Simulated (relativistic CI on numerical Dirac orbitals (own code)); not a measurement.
## Energy levels of Cf XXV

Method of calculation: Dirac-Coulomb-Breit CI, orbitals from a KLI potential per configuration, model QED (radiative potential, 1s self-energy scaled to tabulated hydrogen-like ionisation energies), unscaled Slater integrals (own radial code, finite nucleus).

CI space (outside the closed core [Kr] 4d10 4f14): 5s²5p⁶5d⁶, 5s²5p⁶5d⁵5f, 5s²5p⁵5d⁷, 5s²5p⁴5d⁸, 5s²5p⁶5d⁵6s, 5s²5p⁶5d⁵5g, 5s5p⁶5d⁷, 5s²5p⁶5d⁵6p, 5s²5p⁶5d⁴6s², 5s²5p⁶5d⁴5f6s, 5p⁶5d⁸, 5s²5p⁶5d⁵6d, 5s²5p⁶5d⁵7s, 5s5p⁶5d⁵6s², 5s5p⁶5d⁶6s, 5p⁶5d⁷6s. Levels of other configurations are missing.

The lowest level is 5s²5p⁶5d⁶ ³F4, with 40 % of that term; Hund's rules for 5s²5p⁶5d⁶ give ⁵D with J = 4, of which the calculation keeps J, while another term leads.

```
No.  Configuration  Term  J   E (eV)   %  Next component (%)  Lifetime (s)
  1      5s²5p⁶5d⁶    ³F  4    0.000  40               33 ⁵D              
  2      5s²5p⁶5d⁶    ³P  2    1.673  40               21 ³D      4.39e+02
  3      5s²5p⁶5d⁶    ³P  0    5.849  53               30 ¹S      1.26e+00
  4      5s²5p⁶5d⁶    ⁵D  3   13.491  64               23 ³F      2.90e-05
  5      5s²5p⁶5d⁶    ⁵D  4   14.177  44               22 ³H      3.07e-05
  6      5s²5p⁶5d⁶    ⁵D  1   14.548  49               31 ³P      2.64e-05
  7      5s²5p⁶5d⁶    ³G  5   16.489  61               39 ³H      1.32e-04
  8      5s²5p⁶5d⁶    ³H  6   16.822  67               33 ¹I      1.86e-01
  9      5s²5p⁶5d⁶    ³F  2   17.688  48               23 ¹D      4.38e-05
 10      5s²5p⁶5d⁶    ³D  3   18.145  31               27 ³G      6.23e-05
 11      5s²5p⁶5d⁶    ³P  0   20.163  68               25 ¹S      6.20e-04
 12      5s²5p⁶5d⁶    ³P  1   21.182  63               30 ³D      5.96e-05
 13      5s²5p⁶5d⁶    ³D  2   21.373  34               20 ³F      2.02e-04
 14      5s²5p⁶5d⁶    ¹G  4   21.641  42               28 ³G      8.39e-04
 15      5s²5p⁶5d⁶    ³F  3   22.045  55               38 ¹F      9.84e-05
 16      5s²5p⁶5d⁶    ⁵D  2   28.658  62               28 ³P      1.27e-05
 17      5s²5p⁶5d⁶    ⁵D  0   29.344  63               37 ¹S      1.14e-05
 18      5s²5p⁶5d⁶    ³H  4   30.650  42               37 ³F      1.53e-05
 19      5s²5p⁶5d⁶    ⁵D  3   31.206  29               25 ³D      1.66e-05
 20      5s²5p⁶5d⁶    ³H  5   31.930  61               39 ³G      2.78e-05
 21      5s²5p⁶5d⁶    ³F  3   33.152  42               40 ³G      2.46e-05
 22      5s²5p⁶5d⁶    ¹I  6   33.197  67               33 ³H      4.38e-05
 23      5s²5p⁶5d⁶    ³D  1   33.528  49               43 ³P      1.98e-05
 24      5s²5p⁶5d⁶    ³F  2   34.580  34               32 ³P      2.63e-05
 25      5s²5p⁶5d⁶    ¹G  4   34.598  51               31 ³G      3.03e-05
 26      5s²5p⁶5d⁶    ³F  2   37.326  68               18 ³P      1.70e-05
 27      5s²5p⁶5d⁶    ³F  4   38.697  61               33 ¹G      2.59e-05
 28      5s²5p⁶5d⁶    ¹D  2   42.786  79                9 ³P      2.70e-05
 29      5s²5p⁶5d⁶    ³P  1   45.579  62               38 ⁵D      7.18e-06
 30      5s²5p⁶5d⁶    ¹S  0   46.816  79               18 ³P      1.86e-05
 31      5s²5p⁶5d⁶    ¹G  4   49.271  39               22 ³F      1.04e-05
 32      5s²5p⁶5d⁶    ³P  2   50.351  33               26 ¹D      1.09e-05
 33      5s²5p⁶5d⁶    ³F  3   50.916  38               25 ¹F      1.18e-05
 34      5s²5p⁶5d⁶    ³P  0   64.325  59               28 ¹S      5.51e-06
 35     5p⁵5d⁷(4F)   ⁵G°  6  130.445  67              28 ³H°      2.39e-10
 36     5p⁵5d⁷(2G)   ³G°  5  132.210  41              36 ⁵F°      8.21e-11
 37     5p⁵5d⁷(2P)   ³D°  3  132.555  51              15 ³F°      1.03e-10
 38     5p⁵5d⁷(2D)   ³P°  0  132.750  57              34 ¹S°      1.98e-10
 39     5p⁵5d⁷(2P)   ³P°  2  135.112  29              22 ³D°      3.32e-11
 40     5p⁵5d⁷(2D)   ³F°  4  135.527  32              22 ⁵D°      4.36e-11
 41     5p⁵5d⁷(2D)   ³F°  4  137.913  40              20 ⁵D°      1.01e-10
 42     5p⁵5d⁷(4P)   ³P°  2  138.024  34              27 ¹D°      1.04e-10
 43     5p⁵5d⁷(2P)   ³D°  3  138.123  18              12 ⁵P°      2.08e-11
 44     5p⁵5d⁷(2D)   ³P°  1  138.870  19  13 5s²5p⁶5d⁵5f ³P°      2.90e-11
 45     5p⁵5d⁷(2D)   ³D°  3  141.564  39              12 ⁵F°      2.70e-11
 46      5d⁵(2F)5f   ³H°  4  141.839  19              15 ³G°      5.08e-11
 47      5d⁵(2F)5f   ³F°  2  141.849  23              16 ⁵F°      9.67e-10
 48      5d⁵(4P)5f   ⁵G°  5  142.722  17              16 ³G°      1.14e-10
 49      5s²5p⁵5d⁷   ³D°  3  143.282  12  12 5s²5p⁶5d⁵5f ⁵F°      1.78e-11
 50      5d⁵(4P)5f   ⁵D°  0  143.308  41              30 ³P°      7.50e-09
 51     5p⁵5d⁷(2D)   ³D°  1  144.276  27              22 ¹P°      3.11e-11
 52      5d⁵(4P)6s    ⁵P  3  145.286  29               24 ³D      5.29e-08
 53     5p⁵5d⁷(4F)   ⁵G°  5  145.580  60              14 ⁵F°      1.17e-10
 54      5d⁵(4P)5f   ⁵D°  1  145.867  27              21 ⁷F°      1.92e-11
 55      5d⁵(4P)5f   ⁵G°  6  146.063  31              22 ³H°      1.94e-08
 56    5s²5p⁶5d⁵5f   ⁵F°  4  146.243  16              16 ³F°      1.97e-11
 57      5d⁵(2F)6s    ³F  2  146.947  22               19 ³P      2.50e-08
 58     5p⁵5d⁷(4F)   ³D°  2  147.348  35              21 ⁵D°      4.42e-11
 59     5p⁵5d⁷(2G)   ³H°  6  147.369  51              21 ³I°      1.51e-10
 60     5p⁵5d⁷(4F)   ⁵F°  4  147.530  28              16 ³G°      4.65e-11
 61     5p⁵5d⁷(4P)   ³D°  3  148.249  24              13 ⁵D°      4.84e-11
 62     5p⁵5d⁷(4P)   ⁵D°  4  148.543  39              12 ³G°      4.47e-11
 63     5p⁵5d⁷(4P)   ³P°  1  148.651  42              14 ⁵D°      4.53e-11
 64     5p⁵5d⁷(4F)   ⁵D°  3  148.678  23              14 ⁵P°      4.18e-11
 65      5d⁵(4P)5f   ⁵D°  2  149.042  15              14 ⁷F°      1.56e-11
 66     5p⁵5d⁷(2G)   ³F°  2  149.652  15              13 ⁵P°      2.25e-11
 67    5s²5p⁶5d⁵5f   ³G°  5  149.740  16              15 ³I°      1.30e-11
 68      5d⁵(2F)5f   ³G°  3  149.778  22              14 ⁵D°      1.43e-11
 69     5p⁵5d⁷(4F)   ⁵D°  0  149.820  33              23 ³P°      3.01e-11
 70     5p⁵5d⁷(2F)   ³F°  4  149.998  25              20 ³G°      7.69e-11
```

Energies count from the lowest computed level; ° marks odd parity; lifetimes are radiative, by E1, M1, E2, M2 decay to levels of this space only. Percentages are summed over parent terms; the parents shown are those of the largest component, closed shells are left out there.

The mean weight of the leading LS term, summed over parents, in these 70 levels is 41 %, and that of the leading jj configuration (from the same eigenvectors) 84 %, so jj coupling describes them better and the LS labels are nominal.

At this charge energies of transitions that change n are usually good to better than 1 %, and those within a shell (Δn = 0) to a few per cent. Terms inside the open d or f shell come out 10 to 20 % too wide with unscaled integrals.

LS names give the leading component of a level, which can be under half, so a name can repeat, a term be missing and a line seem to break the LS rules.

The calculation behind this took 1.7 s (wall time) on one thread (processor not recorded).
